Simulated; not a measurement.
The numbers below are computed, except where a source is named.
All-electron atom: Er L in [Ne] 3s1.5 3p6 3d1 4f0.5 (fractional occupations, a model configuration).

Level of theory: scalar-relativistic Kohn-Sham, exchange-only r2SCAN, spin-unpolarised, spherical densities, finite nucleus; meta-GGA in the generalised Kohn-Sham scheme; Fermi nuclear charge, rms radius 5.2516 fm (a radial shooting solver on a logarithmic mesh with Libxc functionals).

Energy parts (eV):
| part | energy |
|---|---|
| total | -294191.44 |
| kinetic | 323390.30 |
| electron-nucleus | -651622.33 |
| Hartree | 38429.45 |
| exchange | -4388.86 |

Orbitals (lengths in bohr, moments of r in powers of bohr; r(max) is where P^2 peaks):
| orbital | occ. | eigenvalue (eV) | <r^4> | r(max) | <r> |
|---|---|---|---|---|---|
| 1s | 2 | -60700.88 | 8.649e-07 | 0.01286 | 0.02037 |
| 2s | 2 | -12830.73 | 0.0001281 | 0.07291 | 0.08566 |
| 2p | 6 | -11732.09 | 0.00009635 | 0.05928 | 0.07591 |
| 3s | 1.5 | -4898.984 | 0.003722 | 0.1984 | 0.2103 |
| 3p | 6 | -4562.908 | 0.003669 | 0.1933 | 0.2064 |
| 3d | 1 | -4214.681 | 0.002475 | 0.1542 | 0.1828 |
| 4f | 0.5 | -2143.617 | 0.02600 | 0.3020 | 0.3433 |

The highest occupied level is 4f at -2143.6 eV. The density falls to 0.001 e/bohr^3 at r = 0.82 bohr.

Run time: the calculation behind this took 0.09 s on one thread (processor not recorded).
